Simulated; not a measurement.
Reactions of `N[SiH](S)[GaH2]`.

Computed with an electronic-structure code on PBE0-D4/def2-TZVP structures; ΔE is electronic, products minus reactants. CBS: MP2 limit from def2 TZ/QZ plus the TZ coupled-cluster correction, frozen cores. This one scheme is used for every species. Functionals use def2-TZVPP. def2 core potentials past Kr. For Ga, Ge, Sb outer-core shells are correlated without core-valence functions, which leaves a few kJ/mol of doubt a bond. Scalar relativity is left out up to krypton. One conformer a species, not always the lowest. Close contacts that the SMILES don't draw, and that count in the energies: Ga···S 2.70 Å in `N[SiH](S)[GaH2]`.

| reaction | r2SCAN-D4 (kJ/mol) | CCSD(T)/CBS(def2) (kJ/mol) |
| --- | --- | --- |
| `N[SiH](S)[GaH2]` + `[OH][SbH2]` → `[GaH2][O][SbH2]` + `N[SiH2]S` | -52 | -62 |
| `N[SiH](S)[GaH2]` + `BN` → `B[NH][GaH2]` + `N[SiH2]S` | -11 | -26 |
| `N[SiH](S)[GaH2]` + `C=CF` → `C=[C](F)[GaH2]` + `N[SiH2]S` | 31 | 20 |
| `N[SiH](S)[GaH2]` + `CCl` → `N[SiH](S)CCl` + `[GaH3]` | 23 | 17 |
| `N[SiH](S)[GaH2]` + `NBO` → `N[SiH](N)S` + `O[BH][GaH2]` | 101 | 88 |
| `N[SiH](S)[GaH2]` + `O[CH2][GeH3]` → `S[SiH2][GaH2]` + `[NH2][GeH2][CH2]O` | 51 | 46 |

Largest T1 diagnostic: 0.016, for `[GaH2][O][SbH2]`.

Wall-clock times of runs on species here: PBE0-D4/def2-TZVP vibrational analysis (15 runs), 9 s to 3.1 min each. They ran on 2 threads of various AMD EPYC, Arm Neoverse and Intel Xeon processors (where recorded), plus one NVIDIA H100 GPU for one of the runs. Some shared hosts and GPUs; development build.
